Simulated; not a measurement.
Cu(cat)(dadH) (C₈H₈CuN₂O₂), relaxed as a doublet with UKS r2SCAN-D4/def2-SVP, starting from the GFN2-xTB geometry. Force threshold 0.03 eV/Å.

The charge 0 doublet is spin-contaminated (final ⟨S²⟩ up to 1.00, 0.75 for a pure state).

Start:

```xyz
21

Cu    1.191    0.373   -0.075
O    -0.162    0.331   -1.215
C    -1.217   -0.199   -0.612
C    -2.442   -0.440   -1.232
C    -3.482   -0.928   -0.465
C    -3.315   -1.187    0.894
C    -2.103   -0.972    1.519
C    -1.038   -0.498    0.756
O     0.192   -0.315    1.215
H    -2.563   -0.224   -2.282
H    -4.441   -1.108   -0.927
H    -4.147   -1.568    1.467
H    -1.960   -1.180    2.568
N     2.487    0.784    1.078
C     3.640    1.060    0.456
C     3.522    1.163   -0.909
N     2.350    0.721   -1.383
H     2.524    0.534    2.058
H     4.555    1.194    1.012
H     4.282    1.546   -1.571
H     2.127    0.913   -2.351
```

| step | energy (eV) | largest force component (eV/Å) | SCF passes |
| --- | --- | --- | --- |
| 1 | -60114.6273 | 1.881 | 40 |
| 2 | -60115.0811 | 1.731 | 43 |
| 3 | -60115.5580 | 0.776 | 46 |
| 4 | -60115.6081 | 0.373 | 33 |
| 5 | -60115.6303 | 0.291 | 31 |
| 6 | -60115.6430 | 0.076 | 28 |
| 7 | -60115.6477 | 0.140 | 34 |
| 8 | -60115.6530 | 0.098 | 30 |
| 9 | -60115.6556 | 0.083 | 33 |
| 10 | -60115.6564 | 0.046 | 33 |
| 11 | -60115.6568 | 0.019 | 34 |

Force components are those of the run's own axes.

End:

```xyz
21

Cu    1.2158    0.3771   -0.0768
O    -0.3914    0.4715   -1.1862
C    -1.3758   -0.1080   -0.5885
C    -2.6762   -0.2272   -1.1487
C    -3.6825   -0.8436   -0.4249
C    -3.4375   -1.3683    0.8746
C    -2.1838   -1.2831    1.4556
C    -1.1177   -0.6676    0.7459
O     0.0827   -0.5688    1.2055
H    -2.8496    0.1852   -2.1466
H    -4.6864   -0.9263   -0.8523
H    -4.2558   -1.8512    1.4173
H    -1.9783   -1.6854    2.4515
N     2.5996    1.1965    1.0692
C     3.7645    1.2853    0.4725
C     3.7481    1.0497   -0.9469
N     2.6778    0.4431   -1.4025
H     2.6415    1.2500    2.0888
H     4.6977    1.5200    1.0026
H     4.5821    1.3649   -1.5888
H     2.6251    0.3863   -2.4214
```

By distances, no bond broke or formed. The bond that changes most is Cu1–N14, from 1.78 to 1.97 Å (atoms count from 1).

No frequencies were taken in this run, so the end may be a saddle point.

Hardware: 2 threads of AMD EPYC 7R13 on a shared host and a share (18 GiB) of an NVIDIA H100 80GB HBM3. Wall time 50 s, peak host memory 0.95 GiB.
